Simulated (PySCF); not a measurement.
## [Lu(NC)2]+ relaxed at several levels

Computed with PySCF 2.14.0, PBE0, def2-SVP on the ligands, density fitting, scalar-relativistic core potentials, no spin-orbit coupling, vacuum. Each row is relaxed at its own level from the same template. Distances are means of the shortest metal–ligand contacts, charges and spins Mulliken's; removal energies are rigid, with the ligand's formal charge and no counterpoise, so too large; for an anion taken off a cation in vacuum most of it is the attraction of opposite charges, and multiply charged cations can part far more cheaply with an electron moved from ligand to metal. lcecp potentials hold a fixed number of 4f electrons in the core, out of states, spins and gaps. Ligands: NC cyanide bound by N.

| level | basis on the metal | point group | M–NC (Å) | charge on M (e) | HOMO–LUMO gap (eV) | removal of one NC (eV) | strongest infrared band, degenerate modes summed (cm⁻¹) | unstable modes (below −25 cm⁻¹) |
| --- | --- | --- | --- | --- | --- | --- | --- | --- |
| PBE0 | lcecp-1-SVP with ECP60 | C2v | 2.053 | 1.52 | – | 14.35 | 2063 | 0 |

Question: What does the calculation give for PBE0, def2-SVP with ECP28?

Answer: point group: C2v, M–NC (Å): 2.026, charge on M (e): 1.76, HOMO–LUMO gap (eV): 4.21, removal of one NC (eV): 14.50, strongest infrared band, degenerate modes summed (cm⁻¹): 2060, unstable modes (below −25 cm⁻¹): 0.
```xyz
5

Lu    0.0000    0.0000   -0.5230
N     1.6716    0.0000    0.6210
C     2.6438    0.0000    1.3206
N    -1.6716    0.0000    0.6210
C    -2.6438    0.0000    1.3206
```

One start shape was tried for each, so a minimum needn't be the lowest isomer.

Run times: 8 timed runs behind this (inputs of 5 atoms) took 0.4 s to 2.8 min of wall time each (median 30 s), on 2 to 4 threads of Arm Neoverse V2 or Intel Xeon at 2.5 GHz (Skylake/Cascade Lake). The hosts were shared with other jobs, which can slow a run.
